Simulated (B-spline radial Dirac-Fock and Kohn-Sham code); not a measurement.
**Diagram lines of Md⁶⁸⁺**

System: the Md⁶⁸⁺ ion, [Ar] 3d10 4s2 4p3.

Calculated with a radial finite-basis atomic code, using Dirac-Fock (average of configuration) total-energy differences with a finite nucleus, the Breit interaction including its frequency dependence, and self-energy and vacuum-polarisation corrections. A line energy is the difference of two single-hole energies; the list is a selection of electric-dipole transitions between resolved j subshells. No correlation.

| line | energy (eV) | wavelength (Å) |
| --- | --- | --- |
| Kβ1 | 140302.4 | 0.088369 |
| Kα1 | 124242.7 | 0.099792 |
| Lβ3 | 23108.4 | 0.53653 |
| Lβ6 | 20134.0 | 0.61579 |
| Lα1 | 16960.0 | 0.73104 |
| Lα2 | 16670.3 | 0.74374 |
| Lℓ | 14129.5 | 0.87748 |
